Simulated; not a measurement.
Q: All-electron atom: neutral meitnerium in [Rn] 5f14 6d7 7s2 (a chosen configuration; the ground configuration is not known). Calculated with a radial shooting solver on a logarithmic mesh with Libxc functionals: Dirac Kohn-Sham, exchange-only LDA, spin-unpolarised, spherical densities, finite nucleus; open shells fill j = l - 1/2 first; Fermi nuclear charge, rms radius 6.02 fm (estimated from 0.836 A^(1/3) + 0.57 fm).

Spin-orbit splittings of the eigenvalues, e(l+1/2) - e(l-1/2), with zeta = 2 splitting/(2l+1) and mean radii in bohr:

shell  occ.  splitting (eV)  zeta (eV)  <r> j=l-1/2  <r> j=l+1/2
2p        6               ?          ?      0.03321      0.04606
3p        6            2230       1487       0.1039       0.1268
3d       10           394.7      157.9       0.1082       0.1145
4p        6           628.3      418.9       0.2365       0.2788
4d       10           104.5      41.79       0.2705       0.2819
4f       14           30.38      8.680       0.2616       0.2670
5p        6           176.5      117.7       0.4881       0.5732
5d       10           25.35      10.14       0.6109       0.6375
5f       14           4.917      1.405       0.7690       0.7888
6p        6           33.49      22.33        1.081        1.331
6d        7           2.165     0.8658        1.911        2.115

Estimate the 2p splitting.

A: 9286 eV (zeta = 6190 eV).

Timing: the run behind this took 0.29 s of wall time on one thread (processor not recorded).
